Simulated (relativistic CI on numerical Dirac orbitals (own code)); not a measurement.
Radial Dirac CI calculation of Pd⁺.

Command:

```sh
python run_levels.py task.json out
```

Input:

```
atom Pd  Z=46  charge=1  electrons=45
nucleus A=106  rms_radius_fm=4.5318
hamiltonian dirac-coulomb  breit=on  qed=on  c_scale=1
orbitals kli  potential=per-configuration
slater_scale 1
correlation none
mixing on
grid step=0.0125 r_max=74.5
scf mixing=0.4 start=green max_iterations=30 tolerance=2e-08 node_fill=0.05
configurations
  [Kr] 4d9
end
```

Output:

```
SCF 1: [Kr] 4d9
 iter      energy (Ha)   residual   last orbital (Ha)
    1     -5035.481478   1.59e+00     -1.59922
    2     -5043.561002   4.48e-01     -0.81892
    3     -5044.077385   1.56e-01     -0.72648
    4     -5044.140304   4.15e-02     -0.77665
    5     -5044.142753   2.80e-02     -0.76597
    6     -5044.143121   2.48e-03     -0.73835
    7     -5044.143267   1.17e-03     -0.73955
    8     -5044.143407   1.50e-04     -0.74075
    9     -5044.143394   4.77e-06     -0.74060
   10     -5044.143394   5.60e-07     -0.74061
   11     -5044.143394   5.05e-09     -0.74061
orbital energies (Ha): 3p3/2 -19.3164  3d3/2 -12.7547  3d5/2 -12.5515  4s -3.7467  4p1/2 -2.6071  4p3/2 -2.4477  4d3/2 -0.7579  4d5/2 -0.7406
configuration averages (Ha): Dirac-Coulomb, Breit, QED
  4d9                          -5044.143394    3.314508    2.213693
levels: no., configuration, term, J, E (cm-1), weight
   1 4d9                    2D   5/2              0.0  1.00
   2 4d9                    2D   3/2           3378.9  1.00
lowest total energy -5038.621352 Ha
end: converged
```

Against the reference input this run has: iteration limit 30. The reference run ends at -5038.621352 Ha with Breit and QED terms. The change (iteration limit 30) leaves the energy and the levels as they were.

With so few configurations and no correlation, terms lie too far apart (by 10 to 50 % or more near neutrality), their order can be wrong, and levels of other configurations are missing. Terms and fine structure of an open d or f shell near neutrality can be off by tens of per cent either way.

Run time about 0.13 s of CPU on one thread of Neoverse-N1 (shared host).
